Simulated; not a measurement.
A geometry optimisation was started from the structure below. [Zn(OH)]+ (intended: SMILES [OH][Zn+]), every atom displaced at random, sigma 0.20 A.

```xyz
3

Zn    -0.8428    -0.8412    -0.6874
O      0.3428    -0.0243     0.2378
H      0.5000     0.8655     0.4496
```
Charge +1, spin multiplicity 1.

### Question
What does the optimisation end at, by frozen-core CCSD(T)/def2-TZVP, restricted?

### Answer
After 7 energy evaluations the energy has fallen by 3.46 kcal/mol and the intended bonds are there. The end point (Cs): minimum.

Final geometry:
```xyz
3

Zn    -0.8517    -0.7771    -0.6863
O      0.4395    -0.0955     0.2975
H      0.4122     0.8727     0.3888
```

Frozen core orbitals: 6, fewer than the noble-gas cores hold. Bonds are judged by distance (1.2 times the sum of covalent radii, 1.32 for bridging hydrogen, 1.5 where pieces are held stiffly; atoms across a flat four-ring of two O, N, S or halogen bridges, and doubly bridged s-block atoms, are not joined).
